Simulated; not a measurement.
Isolated molecules relaxed with PBE0-D4/def2-TZVP; ΔE leaves out vibrations. CCSD(T)/CBS adds triple-zeta CCSD(T) − MP2 to the extrapolated MP2 energy (def2 sets, frozen cores). This one scheme is used for every species. DFT in def2-TZVPP. B3LYP here is the variant with VWN-RPA as its local correlation; programs differ in this. Scalar relativity is left out up to krypton. One conformer a species, not always the lowest.

Consider the substitution at a C–Zn bond: `[CH3][Zn][CH2]O` + `N[SiH2]N` → `N[SiH2]NCO` + `[CH3][ZnH]`.

| level | ΔE (kJ/mol) | difference from CCSD(T)/CBS |
| --- | --- | --- |
| r2SCAN-D4 | -2.1 | -3.2 |
| PBE0-D4 | -6.3 | -7.4 |
| B2PLYP | -0.6 | -1.7 |
| PBE | 2.6 | 1.5 |
| r2SCAN | -1.0 | -2.1 |
| B3LYP | 0.8 | -0.3 |
| HF/def2-TZVPP | -18.1 | -19.2 |
| MP2/def2-QZVPP | 3.5 | 2.4 |
| SCS-MP2/def2-QZVPP | 0.5 | -0.6 |
| HF/CBS(def2) | -17.0 | -18.1 |
| CCSD(T)/CBS | 1.1 | 0 |

Largest T1 diagnostic among the species: 0.014.

From PBE to PBE0 (25 % exact exchange), in def2-TZVPP and without D4, ΔE moves by −5.9 kJ/mol. The D4 term adds −5.1 kJ/mol with B3LYP and −2.9 kJ/mol with PBE0; it sums over pairs of atoms, weighted by their polarisabilities, and B3LYP, whose exchange is more repulsive, gets the larger term.

CCSD(T)/CBS has its own doubt, a few kJ/mol, so smaller differences from it don't rank the levels.

Wall-clock times of runs on species here (6 to 13 atoms): PBE0-D4/def2-TZVPP single point (4 runs), 1 to 3.9 s each on 2 to 4 threads; CCSD(T)/def2-TZVPP single point (2 runs), 3.8 s to 5.4 min each on 2 to 4 threads, plus one NVIDIA H100 GPU for one of the runs. They ran on various AMD EPYC and Arm Neoverse processors. The hosts and some GPUs were shared, so the times are rough. The program was a development build.
